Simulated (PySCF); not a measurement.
# Ra⁵³⁺: fine-structure interval

Ra⁵³⁺ [Ar] 3d10 4s2 4p5 [4p1/2^2 4p3/2^3, M_J = 3/2] → Ra⁵³⁺ [Ar] 3d10 4s2 4p5 [4p1/2^1 4p3/2^4, M_J = 1/2], as a difference of total energies. All numbers are calculated (PySCF 2.14, the two-component X2C-1e Hamiltonian, in an even-tempered Gaussian basis (16 s from 8.3 bohr⁻², ratio 2.8; 14 p from 11 bohr⁻², ratio 2.8; 8 d from 19 bohr⁻², ratio 2.8; 4 f from 48 bohr⁻², ratio 3)). Correlated levels: [Ne] frozen; the 78 highest virtual spinors dropped. "Screened" scales the spin-orbit matrix elements by Boettger's factors to mimic the two-electron term; Breit and QED terms are absent.

```csv
method,fine-structure interval (cm⁻¹)
GHF (screened spin-orbit),1915700
GMP2 (screened spin-orbit),1914400
GHF (bare spin-orbit),1968200
```
